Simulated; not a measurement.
Harmonic frequencies (cm⁻¹) at PBE0-D4/def2-TZVP from the program: 163, 266, 318, 507, 597, 716, 723, 785, 881, 922, 1000, 1023, 1045, 1148, 1232, 1310, 1405, 1470, 1751, 1926, 3078, 3142, 3186, 3285.

**Question.** Which molecule is it?
A. `O=C1C=CCO1`
B. `CC(=S)CI`
C. `C=C1OCC1=O`
D. `C=C1CC(=O)O1`

**Answer.** C.

Wall-clock times of runs on species here: PBE0-D4/def2-TZVP vibrational analysis (4 runs), 1.9 to 4 min each. They ran on 4 threads of various AMD EPYC, Arm Neoverse and Intel Xeon processors. Shared hosts; development build.
